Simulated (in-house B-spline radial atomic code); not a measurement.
Whole-atom quantities along the 87-electron series, configuration [Rn] 7s1. Computed with an all-electron radial atomic-structure program (B-spline basis): non-relativistic Hartree-Fock, average of the configuration, point nuclei.

This level leaves out relativity, spin-orbit splitting included, which matters for heavy ions.

```tsv
ion	Z	E/Z² (Eh)	Σ<r²> (bohr²)	n(0)/Z³ (bohr⁻³)	Lamb diamagnetic shielding (ppm)	repulsion over attraction
Fr	87	-2.9695	120	0.7202	10893.6	0.15809
Ra+	88	-2.9822	90.138	0.72052	11056.5	0.15736
Ac2+	89	-2.9948	76.088	0.72084	11218.8	0.15657
```

Cost: 3 timed runs behind this needed 0.11 to 0.12 s of wall time each, on one thread (processor not recorded).
